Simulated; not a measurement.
`[CH3][GeH2][C]#N` and `[CH3][GeH]([CH3])[C]#N` differ in one atom or group.

PBE0-D4/def2-TZVP geometries, multiplicity 1.

Scalar relativity is left out up to krypton.

| property | `[CH3][GeH2][C]#N` |
| --- | --- |
| HOMO–LUMO gap (PBE/def2-TZVPP) / eV | 6.91 |
| HOMO energy (PBE0/def2-TZVPP) / eV | -9.34 |
| HOMO–LUMO gap (B3LYP/def2-TZVPP) / eV | 8.62 |
| HOMO energy (PBE/def2-TZVPP) / eV | -8.05 |
| LUMO energy (PBE/def2-TZVPP) / eV | -1.15 |
| HOMO–LUMO gap (ωB97M-V/def2-TZVPP) / eV | 13.17 |

(1) What does the change do to each property? (An estimate is asked.)

## Answers

(1) Computed: 
```tsv
property	`[CH3][GeH]([CH3])[C]#N`	shift
HOMO–LUMO gap (PBE/def2-TZVPP) / eV	6.88	-0.03
HOMO energy (PBE0/def2-TZVPP) / eV	-9.03	0.31
HOMO–LUMO gap (B3LYP/def2-TZVPP) / eV	8.61	-0.01
HOMO energy (PBE/def2-TZVPP) / eV	-7.76	0.29
LUMO energy (PBE/def2-TZVPP) / eV	-0.88	0.27
HOMO–LUMO gap (ωB97M-V/def2-TZVPP) / eV	13.08	-0.09
```

The zero-point energy changes by 76.0 kJ/mol with +9 modes.

B3LYP here is the variant with VWN-RPA as its local correlation; programs differ in this.

Positive LUMOs are unbound, so they and the gaps depend on the basis.

Wall times of runs on species here (9 to 12 atoms): PBE0-D4/def2-TZVPP single point (2 runs), 3.7 to 4.7 s each; B97M-V/def2-TZVPP single point (2 runs), 8 to 12 s each; PBE0-D4/def2-TZVP relaxation (2 runs), 23 s each; PBE0-D4/def2-TZVP vibrational analysis (2 runs), 3.5 to 4.5 min each. They ran on 2 to 4 threads (processor not recorded). The program was a development build.
